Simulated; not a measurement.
Species: Tb IV. Configuration: [Kr] 4d10 4f8 5s2 5p5 5f1 (not the ground configuration). Calculated with a radial shooting solver on a logarithmic mesh with Libxc functionals: scalar-relativistic Kohn-Sham, OLYP, spin-polarised, spherical densities, finite nucleus; open shells are filled with parallel spins first (spin-orbit coupling, left out, can overturn this in heavy ions); Fermi nuclear charge, rms radius 5.06 fm.

Local quantities along the radius. ELF = 1/(1 + alpha^2) is the electron localisation function; alpha = (tau - tau_W)/tau_unif compares the Pauli kinetic energy density with that of the uniform gas (summed over spins). tau is taken from the large components.

```
   r/bohr * ELF (the largest magnitude, 0.999, reaches the edge; | marks zero)
 0.001054 |                                                      *
 0.001439 |                                                      *
 0.001951 |                                                      *
 0.002665 |                                                      *
 0.003641 |                                                      *
 0.004974 |                                                      *
 0.006795 |                                                      *
 0.009284 |                                                     *
  0.01258 |                                                    *
  0.01719 |                                            *
  0.02348 |                          *
  0.03208 |                 *
  0.04383 |                           *
  0.05987 |                                       *
  0.08115 |                                   *
   0.1109 |                   *
   0.1514 |                           *
   0.2069 |                                        *
   0.2827 |                       *
   0.3862 |                *
   0.5233 |                                      *
    0.715 |                               *
   0.9768 |                 *
    1.334 |                             *
    1.823 |                            *
    2.471 |  *
    3.375 |*
    4.611 |*
      6.3 *
    8.606 *
    11.76 *
```

On this mesh the ELF has minima near r = 0.032, 0.11, 0.33, 0.98 bohr, which separate the shells, and maxima near 0.070 (0.74), 0.21 (0.74), 0.52 (0.72), 1.6 (0.61).

Timing: the calculation behind this took 0.39 s of wall time on one thread (processor not recorded).
